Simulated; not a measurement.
`[SiH3]N[CH2][GeH3]` + `B[SiH2]F` → `F[SiH2][GeH3]` + `BCN[SiH3]` at 400 K and 1 bar (redistribution).

Gas-phase electronic energies from the program, PBE0-D4/def2-TZVP geometries. CCSD(T)/CBS is the MP2 limit (def2-TZVPP, def2-QZVPP) plus CCSD(T) − MP2 in def2-TZVPP, frozen cores. For Ge outer-core shells are correlated without core-valence functions, which leaves a few kJ/mol of doubt a bond. Scalar relativity is left out up to krypton. One conformer a species, not always the lowest.

| species | CCSD(T)/CBS energy (Eh) | H − E (kJ/mol) | S (J/(mol·K)) |
| --- | --- | --- | --- |
| `[SiH3]N[CH2][GeH3]` | -2463.35379 | 279.1 | 408.7 |
| `B[SiH2]F` | -416.08532 | 126.8 | 313.4 |
| `F[SiH2][GeH3]` | -2468.03899 | 140.7 | 353.3 |
| `BCN[SiH3]` | -411.42157 | 265.3 | 379.3 |

H − E and S are ideal-gas, rigid-rotor, harmonic terms from PBE0-D4/def2-TZVP, for one conformer and one mirror image of each species. 1 Eh = 2625.50 kJ/mol, R = 8.31446 J/(mol·K).

By hand: ΔE, ΔH, ΔS and ΔG.

ΔE = (-2468.03899) + (-411.42157) − (-2463.35379) − (-416.08532) = -0.02145 Eh = -56.3 kJ/mol. Δ(H − E) = 140.7 + 265.3 − 279.1 − 126.8 = 0.1, so ΔH = -56.2 kJ/mol. ΔS = 353.3 + 379.3 − 408.7 − 313.4 = 10.5 J/(mol·K). ΔG = -56.2 − 400 × (10.5)/1000 = -60.4 kJ/mol.

By hand: the equilibrium constant, and the temperature at which ΔG would vanish if ΔH and ΔS stayed fixed.

log₁₀ K = −ΔG/(RT ln 10) = 7.9. ΔH and −TΔS have one sign here, so there is no such temperature.

The number of gas molecules stays the same, so ΔS is small and ΔH decides. A doubt of 5 kJ/mol in ΔE shifts log₁₀ K by 0.7 here. Other conformers and mirror images would add mixing entropy, several J/(mol·K) or more a flexible species. Modes under 60 cm⁻¹, often nearly free rotors, make the harmonic entropy too high. These are equilibria of isolated gas molecules and say nothing of rates. Largest T1 diagnostic: 0.012 (customary marks: 0.02 for closed shells, 0.045 for open ones).

ΔS is within the doubt of such terms, so its sign, and with it that verdict, could turn.

Wall-clock times of runs on species here (7 to 13 atoms): PBE0-D4/def2-TZVPP single point (4 runs), 1.1 to 4.4 s each; MP2/def2-QZVPP single point (4 runs), 6.5 to 38 s each; PBE0-D4/def2-TZVP relaxation (4 runs), 6.5 to 52 s each; CCSD(T)/def2-TZVPP single point (4 runs), 11 s to 5.3 min each; PBE0-D4/def2-TZVP vibrational analysis (4 runs), 31 s to 2.3 min each. They ran on 2 to 4 threads of various Arm Neoverse and Intel Xeon processors (where recorded). Some hosts were shared, so the times are rough. The program was a development build.
